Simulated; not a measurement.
Reaction (atomization): `C[SiH2][SiH2][SiH2]F` → C• + F• + 9 H• + 3 Si•

Computed with an electronic-structure code on PBE0-D4/def2-TZVP structures; ΔE is electronic, products minus reactants. CCSD(T)/CBS adds triple-zeta CCSD(T) − MP2 to the extrapolated MP2 energy (def2 sets, frozen cores). This one scheme is used for every species, atoms too. DFT in def2-TZVPP. B3LYP here is the variant with VWN-RPA as its local correlation; programs differ in this. Open shells (•) are unrestricted, without spin–orbit coupling. Spin–orbit coupling would lower the free atoms: a little for C, F, Si. Each species was taken in one conformer, which may not be the lowest.

**Question.** What is ΔE at CCSD(T)/CBS? (Estimate.)

**Answer.** The calculation gave: +1109.3 kcal/mol.

**Question.** What do these levels give: B3LYP-D4, ωB97M-V, B2PLYP, r2SCAN, MP2/def2-TZVPP, SCS-MP2/def2-TZVPP, CCSD/def2-TZVPP, CCSD(T)/def2-TZVPP, MP2/def2-QZVPP, SCS-MP2/def2-QZVPP, HF/CBS(def2), MP2/CBS(def2)? (An estimate is asked.)

**Answer.** Computed: B3LYP-D4 1105.4, ωB97M-V 1106.8, B2PLYP 1091.2, r2SCAN 1105.8, MP2/def2-TZVPP 1081.2, SCS-MP2/def2-TZVPP 1087.2, CCSD/def2-TZVPP 1071.0, CCSD(T)/def2-TZVPP 1081.5, MP2/def2-QZVPP 1097.8, SCS-MP2/def2-QZVPP 1105.9, HF/CBS(def2) 850.1, MP2/CBS(def2) 1109.0 kcal/mol.

Largest T1 diagnostic among the species: 0.012.

From PBE to PBE0 (25 % exact exchange), in def2-TZVPP and without D4, ΔE moves by −4.7 kcal/mol: exact exchange takes away binding that semilocal exchange gives to molecules. The D4 term adds +12.5 kcal/mol with B3LYP and +6.7 kcal/mol with PBE0; it sums over pairs of atoms, weighted by their polarisabilities, and B3LYP, whose exchange is more repulsive, gets the larger term. In def2-TZVPP, CCSD(T) changes the Hartree–Fock value by +233.7 kcal/mol (the triples alone add +10.5 kcal/mol) and MP2 changes it by +233.4 kcal/mol; breaking electron pairs costs correlation energy, which Hartree–Fock lacks.

For atomizations the MP2-based limit and the directly extrapolated one differ by several kJ/mol either way, and by 10 to 25 for some Ge, Se and Sn compounds, so smaller differences from it don't rank the levels.

Wall times of runs on species here (14 atoms): PBE0-D4/def2-TZVPP single point, 2.1 s; B3LYP-D4/def2-TZVPP single point, 2.4 s; CCSD(T)/def2-TZVPP single point, 7 s; MP2/def2-QZVPP single point, 7.5 s; wB97M-V/def2-TZVPP single point, 8.1 s; PBE0-D4/def2-TZVP relaxation, 36 s. They ran on one NVIDIA H100 GPU, with 2 threads of AMD EPYC 7R13. The hosts and some GPUs were shared with other jobs. The program was a development build.
